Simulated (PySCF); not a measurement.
Species: AlMe2(acnac), C7H14AlNO.
SMILES: `CC1=CC(C)=[NH]->[Al]([CH3])([CH3])[O]1`

The closed-shell ground state was solved at several levels (PySCF, density fitting, gas phase, non-relativistic). The structure is a single PBE0-D3(BJ)/def2-SVP conformer in the gas phase; no vibrational or solvent corrections.

```json
{"level": "CAM-B3LYP/def2-SVPD", "basis functions": "319", "total energy (Eh)": "-647.1371", "HOMO (eV)": "-7.63", "LUMO (eV)": "-0.49", "gap (eV)": "7.14", "dipole (D)": "4.70"}
{"level": "PBE0/pcSseg-1 (pcSseg-2 on Al)", "basis functions": "266", "total energy (Eh)": "-647.0692", "HOMO (eV)": "-6.33", "LUMO (eV)": "-1.48", "gap (eV)": "4.85", "dipole (D)": "4.62"}
{"level": "PBE/pcSseg-1 (pcSseg-2 on Al)", "basis functions": "266", "total energy (Eh)": "-647.0089", "HOMO (eV)": "-5.19", "LUMO (eV)": "-2.33", "gap (eV)": "2.86", "dipole (D)": "4.38"}
```

(1) Estimate the row for B3LYP/pcSseg-1 (pcSseg-2 on Al), a basis of 266 functions; the other rows only guide the guess.

(2) Over all these levels, which gives the widest orbital gap and which the narrowest?

(3) In the pcSseg-1 (pcSseg-2 on Al) basis, how does the gap go with the fixed share of exact exchange?

(4) How far do the dipole and the HOMO energy spread over the levels?

## Answers

(1) Total energy -647.7019 Eh, HOMO -6.13 eV, LUMO -1.67 eV, gap 4.46 eV, dipole 4.66 D.

(2) CAM-B3LYP/def2-SVPD (range-separated hybrid) has the widest, 7.14 eV, and PBE/pcSseg-1 (pcSseg-2 on Al) (GGA) the narrowest, 2.86 eV. Functional and basis both differ between the two, so the spread mixes both effects.

(3) PBE (0 %) 2.86 eV; B3LYP (20 %) 4.46 eV; PBE0 (25 %) 4.85 eV. Each rise in the share widens the gap here.

(4) The dipole runs from 4.38 to 4.70 D (mean 4.59 D) and the HOMO from -7.63 to -5.19 eV.

Wall-clock times with 24 atoms in the input: B3LYP/pcSseg-1 Al:pcSseg-2 NMR shielding, 42 s; PBE/pcSseg-1 Al:pcSseg-2 NMR shielding, 54 s; PBE0/pcSseg-1 Al:pcSseg-2 NMR shielding, 58 s; TDDFT CAM-B3LYP/def2-SVPD, 1.9 min. They ran on 2 threads of Intel Xeon Platinum 8375C. This isn't a like-for-like benchmark. The hosts were shared with other jobs, which can slow a run.
